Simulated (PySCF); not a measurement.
## Inner-shell spinors of the heavy atoms in `[Br][Be][Br]`, BeBr2

Bonds: Be1-Br2 1.947 Å, Be1-Br3 1.948 Å.

[PySCF integrals, density fitting: core levels; PBE0/pcJ-1 (dyall-v2z on Br), gas phase, Gaussian nuclear model, structure from GFN2-xTB] The geometry comes from tight binding, so the shape of the complex may be an artefact.

Spinor energies are not binding energies: they lack relaxation and carry the functional's self-interaction error, while the splittings of deep shells compare well with spectra.

Problem. List the spinor energies −ε of Br2 between 25 eV and 9 keV with their spin–orbit splittings (spin–orbit X2C-1e with SNSO screening).

Solution. 
| shell | −ε (eV) | splitting (eV) |
| --- | --- | --- |
| 2s | 1754.1 |  |
| 2p1/2 | 1577.7 | 47.35 |
| 2p3/2 | 1530.4 |  |
| 3s | 247.13 |  |
| 3p1/2 | 185.42 | 6.94 |
| 3p3/2 | 178.48 |  |
| 3d3/2 | 71.49 | 1.08 |
| 3d5/2 | 70.41 |  |

Problem. What binding energies does ΔSCF with one localised hole give?

Solution. 
| atom | line | binding energy (eV) | −ε less binding energy (eV) | partner line (eV) | whole shell, scalar | whole shell, non-relativistic |
| --- | --- | --- | --- | --- | --- | --- |
| Br2 | 3d5/2 | 76.23 | -5.82 | 3d3/2 77.31 | 76.40 | 78.15 |

−ε falls short of the binding energy where the functional's self-interaction lifts the orbital by more than relaxation lowers the ion. The scalar and spin–orbit holes differ in self-interaction by up to about an eV, so their difference isn't a pure spin–orbit shift. The partner line adds the orbital splitting. Absolute values are off by a few eV, shifts between compounds are better.

Cost: 3 timed runs behind this (inputs of 3 atoms) took 21 to 31 s of wall time each, on one thread of Arm Neoverse V2. The hosts were shared, so the times are rough.
